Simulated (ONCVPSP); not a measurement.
**Pseudopotential generation for hafnium (Hf): ONCV, PBE, non-relativistic.**

ONCVPSP 4.0.1 input, shortened (lines: element, Z, core and valence counts, functional; n l f; lmax; l rc ep ncon nbas qcut; lloc lpopt rc5 dvloc0; l nproj debl; icmod fcfact rcfact), PBE, non-relativistic:

```
  Hf 72.00   12    2        4      upf
    1    0    2.00
    2    0    2.00
    2    1    6.00
    3    0    2.00
    3    1    6.00
    3    2   10.00
    4    0    2.00
    4    1    6.00
    4    2   10.00
    4    3   14.00
    5    0    2.00
    5    1    6.00
    5    2    2.50
    6    0    1.50
    2
    0    2.75    0.00    3    7    2.20
    1    2.40    0.17    4    7    4.00
    2    3.00    0.00    4    8    4.80
    4    5    1.60   -1.00
    0    1    2.70
    1    1    2.70
    2    1    2.20
    1    0.45    0.00
```

All-electron outer shells of the reference configuration (PBE, non-relativistic, ld1.x):

```
shell  level (eV)  outermost node (bohr)  outermost maximum (bohr)
   4f      -22.32                      –                      0.45
   6s       -4.06                   1.50                      3.23
   5d       -3.03                   0.67                      1.67
```

Q: Does this generation succeed?

A: No. ONCVPSP 4.0.1 stopped with "optimize: ERROR ps0norm > uunorm, code will stop": the continuity conditions at rc already need more norm inside rc than the all-electron wave has, so norm conservation cannot be met. It happened in the p channel.

The ONCVPSP run behind this lasted 0.76 s of wall time on one thread (processor not recorded).
